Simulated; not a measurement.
Results at the PBE0-D4/def2-TZVP geometry: HOMO–LUMO gap (B3LYP/def2-TZVPP) 7.38 eV; HOMO–LUMO gap (PBE0/def2-TZVPP) 7.94 eV; HOMO–LUMO gap (PBE/def2-TZVPP) 5.77 eV.

Each molecule was computed in one conformer, which needn't be the lowest.

Task: Which molecule gave them?
A. `O[Si]1(S)CCO1`
B. `O[CH2][Al]1[BH][CH2]1`
C. `CC1[SiH2][SiH2]1`
D. `OC(=S)OC[SiH3]`

Result: A. The others give `CC1[SiH2][SiH2]1`: 6.07, 6.46, 4.66; `OC(=S)OC[SiH3]`: 5.48, 5.97, 3.80; `O[CH2][Al]1[BH][CH2]1`: 4.92, 5.29, 3.45.

B3LYP here is the variant with VWN-RPA as its local correlation; programs differ in this.

Wall-clock times of runs on species here: PBE0-D4/def2-TZVP relaxation (4 runs), 16 to 42 s each. They ran on 2 to 4 threads of various AMD EPYC and Arm Neoverse processors, plus one NVIDIA H100 GPU for 2 of the runs. Shared hosts and GPUs; development build.
